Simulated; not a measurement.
Task: The mean radii <r> (bohr) of the occupied orbitals of an atom or ion are listed with their occupations. All-electron calculation, scalar-relativistic Kohn-Sham, PBEsol, spin-polarised, spherical densities, finite nucleus; Fermi nuclear charge, rms radius of each element as measured or else 0.836 A^(1/3) + 0.57 fm. Program: a radial shooting solver on a logarithmic mesh with Libxc functionals.

orbital  occ.      <r>
1s up       1  0.01434
1s down     1  0.01434
2s up       1  0.06023
2s down     1  0.06023
2p up       3  0.05563
2p down     3  0.05563
3s up       1   0.1553
3s down     1   0.1553
3p up       3   0.1588
3p down     3   0.1588
3d up       5   0.1442
3d down     5   0.1442
4s up       1   0.3378
4s down     1   0.3378
4p up       3   0.3625
4p down     3   0.3625
4d up       5   0.3772
4d down     5   0.3771
4f up       7   0.3782
4f down     7   0.3780
5s up       1   0.7107
5s down     1   0.7107
5p up       3   0.7977
5p down     2   0.7981
5d up       5   0.9407
5d down     5   0.9416
6s up       1    1.519
6s down     1    1.519
6p up       3    1.782
6p down     2    1.786

Name the element and its charge. Open shells, if any, are filled with parallel spins first.

Result: Z = 89, actinium, charge +5: Ac5+ in [Kr] 4d10 4f14 5s2 5p5 5d10 6s2 6p5. The 1s radius gives Z: for a bare nucleus <r> = (2 gamma + 1)/(2Z) with gamma = sqrt(1 - (Z/c)^2), 0.01416 bohr for Z = 89, and screening makes it slightly larger (0.01434 here). The occupations add up to 84, and the charge is Z minus that.

Timing: the calculation behind this took 0.25 s of wall time on one thread (processor not recorded).
